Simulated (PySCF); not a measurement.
Here is a job for PySCF.
```python
from pyscf import gto, scf, dft

mol = gto.Mole()
mol.atom = '''
    Ge   -0.00000000   -0.00000000   -1.58156681
    Te    0.00000000    0.00000000    0.97327189
'''
mol.basis = '3-21g'
mol.spin = 2
mol.verbose = 5
mol.build()

mf = dft.UKS(mol)
mf.xc = 'b3lyp'
mf.kernel()
```

Task: What does this run give for the total energy, Mulliken (on the basis functions themselves) charges in atom order, <S^2>?

Result: 
- total energy = -8652.295416 Ha
- Mulliken (on the basis functions themselves) charges in atom order = Ge1 0.05, Te2 -0.05
- <S^2> = 2.001

These values belong to the triplet that the input sets, an excited state: GeTe's ground state is a closed-shell singlet. The SCF solution isn't shown to be the lowest triplet either.
